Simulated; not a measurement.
Coupled-cluster diagnostics for RuF3 (the lowest doublet isomer of a short search).

Geometry of the doublet (PBE0-D4/def2-TZVP):

Cartesian coordinates in Å:
```
Ru 0.000 0.001 0.000
F 1.522 -0.980 -0.134
F 0.010 1.577 0.902
F -1.532 -0.598 -0.768
```

In the def2 sets Ru takes a core potential; there is no spin–orbit coupling. Correlated methods freeze 3 core orbitals; core or outer-core shells of Ru are correlated, in sets that lack core-valence functions. At PBE0-D4/def2-TZVP a triplet of charge 1 lies 0.98 eV below the restricted singlet at the same geometry. The structure comes from a short search, and lower isomers may exist.

Geometry of the charge 0 quartet (PBE0-D4/def2-TZVP):

```csv
atom,x (Å),y (Å),z (Å)
Ru1,0.211,-0.234,0.097
F2,-0.683,-1.695,-0.572
F3,1.447,0.849,0.923
F4,-0.975,1.080,-0.447
```

Q: Estimate the CCSD(T) correlation energy, the shares of MP2 and (T), T1 and the reference's ⟨S²⟩ for: charge 0, doublet, own geometry in def2-TZVPP; charge 0, quartet, own geometry in def2-TZVPP; charge 1, singlet, vertical in def2-TZVPP; and the rough time on 4 threads of Arm Neoverse V2 on a shared host.

A: 
```csv
state,basis,correlation (eV),MP2 share (%),(T) share (%),T1,⟨S²⟩ (pure),wall time,remarks
"charge 0, doublet, own geometry",def2-TZVPP,-36.626,95.8,3.9,0.059,1.77 (0.75),3.3 min,"large T1, spin-contaminated"
"charge 0, quartet, own geometry",def2-TZVPP,-36.044,97.0,3.6,0.026,3.77 (3.75),2.5 min,–
"charge 1, singlet, vertical",def2-TZVPP,-37.449,97.4,4.7,0.030,0.00 (0.00),33 s,restricted SCF unstable
```
Customary marks for T1 are 0.02 (closed shells), 0.045 (open shells) and about 0.05 (3d metals). T1 exceeds 0.02 in 3 of 3 rows and 0.045 in 1; the higher it lies, the less the single-reference result can be trusted.
